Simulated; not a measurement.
Reactions of CH4F2OSSi, SMILES `CO[Si](F)(F)S`.

Isolated molecules relaxed with PBE0-D4/def2-TZVP; ΔE leaves out vibrations. CBS: MP2 limit from def2 TZ/QZ plus the TZ coupled-cluster correction, frozen cores. DFT in def2-TZVPP. B3LYP here is the variant with VWN-RPA as its local correlation; programs differ in this. For Ga outer-core shells are correlated without core-valence functions, which leaves a few kJ/mol of doubt a bond. Scalar relativity is left out up to krypton. One conformer a species, not always the lowest.

```tsv
reaction	ωB97X-V (eV)	PBE-D4 (eV)	HF/CBS(def2) (eV)	B3LYP-D4 (eV)
`CO[Si](F)(F)S` + `C[CH2][Ga]([OH])[F]` → `CO[Si](O)(F)F` + `C[CH2][Ga]([F])[SH]`	-0.93	-0.88	-1.14	-0.98
`CO[Si](F)(F)S` + `C=CCCCl` → `CO[Si](F)(S)Cl` + `C=CCCF`	0.65	0.60	0.75	0.67
`CO[Si](F)(F)S` + `[OH][GaH][SH]` → `F[Si](F)(S)S` + `C[O][GaH][OH]`	0.92	0.82	1.14	0.93
`CO[Si](F)(F)S` + `CS[SiH2]O` → `CO[Si](F)(F)SC` + `O[SiH2]S`	-0.02	-0.03	-0.02	-0.03
`CO[Si](F)(F)S` + `[Cl][Al]1[CH2][NH]1` → `F[Si](F)(S)Cl` + `C[O][Al]1[CH2][NH]1`	0.56	0.50	0.66	0.55
```

Problem. Give the CCSD(T)/CBS values in the same order. (Estimate.)

Solution. Computed: -0.98, 0.75, 0.94, -0.02, 0.57 eV.

Largest T1 diagnostic: 0.015, for `C[O][GaH][OH]`.

Wall-clock times of runs on species here: PBE0-D4/def2-TZVP vibrational analysis (13 runs), 33 s to 4.9 min each. They ran on 2 to 4 threads of various AMD EPYC and Arm Neoverse processors (where recorded), plus one NVIDIA H100 GPU for one of the runs. Some shared hosts and GPUs; development build.
